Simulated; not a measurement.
Values are calculated unless marked as measured or tabulated.
Species: Po III. Configuration: [Hg] 6p2. Code: a radial shooting solver on a logarithmic mesh with Libxc functionals. Model: scalar-relativistic Kohn-Sham, PBEsol, spin-polarised, spherical densities, finite nucleus; open shells are filled with parallel spins first (spin-orbit coupling, left out, can overturn this in heavy ions); Fermi nuclear charge, rms radius 5.5628 fm.

Normalised radial functions P(r) = r R(r), r in bohr:

```
   r/bohr * 5p up, o 6s down, + 6p down (the largest magnitude, 1.04, reaches the edge; | marks zero, & curves that meet)
 0.002151                             & o
 0.003476                             +*o
 0.005618                             +* o
 0.009007                             |+o*
  0.01456                             |o+  *
  0.02352                           o |  +    *
  0.03801                         o   |  +     *
  0.06143                           o |+*
  0.09928                   *      +  |   o
   0.1604                     *    +  |  o
   0.2593                      o      |    +        *
    0.419                             o +     *
   0.6772  *                 +        |          o
    1.094   *                  o      +
    1.755       o              *      |                +
    2.836                 o           *               +
    4.582                           o *    +
    7.405                             &
    11.97                             &
```

5p up: eigenvalue -124.53 eV, 3 radial nodes at r = 0.0672, 0.193, 0.467 bohr, <r> = 0.921 bohr, 90 % of the charge inside 1.32 bohr. 6s down: eigenvalue -33.190 eV, 5 radial nodes at r = 0.0180, 0.0727, 0.187, 0.419, 0.954 bohr, <r> = 1.96 bohr, 90 % of the charge inside 2.81 bohr. 6p down (empty): eigenvalue -20.188 eV, 4 radial nodes at r = 0.0671, 0.192, 0.453, 1.10 bohr, <r> = 2.47 bohr, 90 % of the charge inside 3.59 bohr.

Time and hardware: the run behind this needed 0.41 s of wall time on one thread (processor not recorded).
